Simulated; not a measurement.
Reaction (substitution at a C–N bond): `NC[SiH3]` + `BCS` → `BCSC[SiH3]` + NH₃

Calculated with an electronic-structure code (gas phase, PBE0-D4/def2-TZVP geometries, no zero-point term in ΔE). CCSD(T)/CBS adds triple-zeta CCSD(T) − MP2 to the extrapolated MP2 energy (def2 sets, frozen cores). This one scheme is used for every species. DFT in def2-TZVPP. B3LYP here is the variant with VWN-RPA as its local correlation; programs differ in this. One conformer a species, not always the lowest.

```json
{"level": "r2SCAN-D4", "ΔE (kcal/mol)": "-12.3", "difference from CCSD(T)/CBS": "0.6"}
{"level": "PBE0-D4", "ΔE (kcal/mol)": "-12.0", "difference from CCSD(T)/CBS": "0.9"}
{"level": "B3LYP-D4", "ΔE (kcal/mol)": "-11.7", "difference from CCSD(T)/CBS": "1.2"}
{"level": "ωB97X-V", "ΔE (kcal/mol)": "-11.1", "difference from CCSD(T)/CBS": "1.8"}
{"level": "ωB97M-V", "ΔE (kcal/mol)": "-11.7", "difference from CCSD(T)/CBS": "1.2"}
{"level": "B2PLYP", "ΔE (kcal/mol)": "-11.1", "difference from CCSD(T)/CBS": "1.8"}
{"level": "r2SCAN", "ΔE (kcal/mol)": "-11.9", "difference from CCSD(T)/CBS": "1.0"}
{"level": "PBE0", "ΔE (kcal/mol)": "-10.8", "difference from CCSD(T)/CBS": "2.1"}
{"level": "B3LYP", "ΔE (kcal/mol)": "-9.5", "difference from CCSD(T)/CBS": "3.4"}
{"level": "MP2/def2-TZVPP", "ΔE (kcal/mol)": "-13.7", "difference from CCSD(T)/CBS": "-0.8"}
{"level": "CCSD/def2-TZVPP", "ΔE (kcal/mol)": "-11.0", "difference from CCSD(T)/CBS": "1.9"}
{"level": "CCSD(T)/def2-TZVPP", "ΔE (kcal/mol)": "-11.9", "difference from CCSD(T)/CBS": "1.0"}
{"level": "HF/def2-QZVPP", "ΔE (kcal/mol)": "-8.4", "difference from CCSD(T)/CBS": "4.5"}
{"level": "SCS-MP2/def2-QZVPP", "ΔE (kcal/mol)": "-12.7", "difference from CCSD(T)/CBS": "0.2"}
{"level": "HF/CBS(def2)", "ΔE (kcal/mol)": "-8.4", "difference from CCSD(T)/CBS": "4.5"}
{"level": "CCSD/CBS(def2)", "ΔE (kcal/mol)": "-12.0", "difference from CCSD(T)/CBS": "0.9"}
{"level": "CCSD(T)/CBS", "ΔE (kcal/mol)": "-12.9", "difference from CCSD(T)/CBS": "0"}
```

Largest T1 diagnostic among the species: 0.011.

In def2-TZVPP, CCSD(T) changes the Hartree–Fock value by −3.5 kcal/mol (the triples alone add −0.8 kcal/mol) and MP2 changes it by −5.3 kcal/mol. The D4 term adds −2.1 kcal/mol with B3LYP and −1.2 kcal/mol with PBE0; it sums over pairs of atoms, weighted by their polarisabilities, and B3LYP, whose exchange is more repulsive, gets the larger term.

CCSD(T)/CBS has its own doubt, a few kJ/mol and more with outer-core shells, so smaller differences from it don't rank the levels.

Wall times of runs on species here (4 to 14 atoms): PBE0-D4/def2-TZVPP single point (4 runs), 0.46 to 4 s each on 2 to 4 threads; r2SCAN-D4/def2-TZVPP single point (4 runs), 1.4 to 5.5 s each on 2 to 4 threads; B97M-V/def2-TZVPP single point (3 runs), 1.2 to 8 s each on 2 threads; CCSD(T)/def2-QZVPP single point, 10 s on 2 threads; CCSD(T)/def2-TZVPP single point (4 runs), 1.6 s to 11 min each on 2 to 4 threads; PBE0-D4/def2-TZVP vibrational analysis (3 runs), 7.5 to 81 s each on 2 threads. They ran on various AMD EPYC and Arm Neoverse processors. The hosts were shared, and the program was a development build.
